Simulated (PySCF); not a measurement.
Several orderings of computed values.

Each SMILES stands for a single optimised conformer of the isolated species, non-relativistic unless stated; the electronic structure was computed with PySCF and density fitting.

The conformers computed, where there is a choice (atom-mapped SMILES and torsion angles):
- `[O:1]=[S:2](=[O:3])([OH:4])[CH:5]=[C:6]1[CH:7]=[CH:8][CH:9]=[CH:10]1`: O1–S2–C5–C6 50°, H–O4–S2–O1 133°
- `[CH3:1][C:2]#[C:3][CH2:4][SiH2:5][O:6]/[CH:7]=[CH:8]\[F:9]`: C3–C4–Si5–O6 -177°, C4–Si5–O6–C7 180°, Si5–O6–C7–C8 0°
- `[CH3:1][NH:2][c:3]1[cH:4][cH:5][cH:6][n:7][cH:8]1`: C1–N2–C3–C4 16°
- `[CH2:1]=[CH:2][C@@H:3]1[C:4](=[CH2:5])[C@@H:6]1[O:7][SiH2:8][F:9]`: C1–C2–C3–C4 -156°, C4–C6–O7–Si8 -36°, C6–O7–Si8–F9 163°
- `[CH3:1][NH:2][SiH2:3][S:4][CH:5]([CH3:6])[CH3:7]`: C1–N2–Si3–S4 174°, N2–Si3–S4–C5 173°, Si3–S4–C5–C6 62°
- `[CH:1]#[C:2][C:3]#[C:4][CH2:5][Si@@H:6]([PH2:7])[O:8][CH:9]=[O:10]`: C4–C5–Si6–P7 75°, C5–Si6–O8–C9 -135°, Si6–O8–C9–O10 0°, H–P7–Si6–C5 -68°, H–P7–Si6–C5 -162°
- `[cH:1]1[cH:2][n:3][n:4]([CH:5]2[CH2:6][CH2:7]2)[cH:8]1`: N3–N4–C5–C6 -35°
- `[F:1][C:2]([F:3])=[C:4]([F:5])[C@@H:6]([SiH3:7])[CH2:8][SiH3:9]`: C2–C4–C6–Si7 118°, C4–C6–C8–Si9 172°

The conformers of `CC#C[Si@@H]1OCC[C@@H]1F` aren't listed.

Question: Rank by HOMO energy, highest first (PBE0/pcSseg-1 at GFN2-xTB geometries).
A. `[SiH2](O/C=C\F)CC#CC`
B. `N#CC1(F)CC1`
C. `O=S(=O)(O)C=C1C=CC=C1`
D. `CNC1=CC=CN=C1`

Answer: D (-5.97 eV), A (-6.87 eV), C (-7.01 eV), B (-8.71 eV).

Q: By how much do the two ends of that ranking differ?

A: By 2.74 eV, between `CNc1cccnc1` and `N#CC1(F)CC1`.

Question: Rank by dipole moment, lowest first (PBE0/pcSseg-1 at GFN2-xTB geometries).
A. `CN[SiH2]SC(C)C`
B. `CNc1cccnc1`
C. `C=C[C@@H]1C(=C)[C@@H]1O[SiH2]F`
D. `CC#CC[SiH2]O/C=C\F`

Answer: D (0.78 D), A (1.09 D), C (2.83 D), B (3.67 D).

Question: Rank by smallest rotational constant, highest first (GFN2-xTB).
A. `F/C=C\O[SiH2]CC#CC`
B. `C#CC#CC[Si@@H](P)OC=O`
C. `CN[SiH2]SC(C)C`
D. `c1cnn(C2CC2)c1`
E. `C=C[C@@H]1C(=C)[C@@H]1O[SiH2]F`
F. `CNC1=CC=CN=C1`
G. `N#CC1(F)CC1`

Answer: G (2.514 GHz), D (1.365 GHz), F (1.205 GHz), C (0.794 GHz), E (0.719 GHz), A (0.434 GHz), B (0.363 GHz).

Question: Rank by HOMO–LUMO gap, lowest first (PBE0/pcSseg-1 at GFN2-xTB geometries).
A. `C(F)(=C(F)[C@@H]([SiH3])C[SiH3])F`
B. `N#CC1(F)CC1`
C. `C#CC#CC[Si@@H](P)OC=O`
D. `CC#CC[SiH2]O/C=C\F`
E. `O=S(=O)(O)C=C1C=CC=C1`
F. `F[SiH2]O[C@@H]1[C@H](C=C)C1=C`
G. `CC#C[Si@@H]1OCC[C@@H]1F`
H. `CNc1cccnc1`

Answer: E (4.05 eV), H (5.55 eV), C (6.52 eV), F (6.68 eV), A (7.26 eV), G (7.44 eV), D (7.55 eV), B (8.55 eV).

Timing: 10 timed runs behind this (PBE0/pcSseg-1 NMR shielding; inputs of 10 to 20 atoms) took 20 s to 2.2 min of wall time each (median 64 s), on one thread of various AMD EPYC, Arm Neoverse and Intel Xeon processors (where recorded). Some hosts were shared with other jobs, which can slow a run.
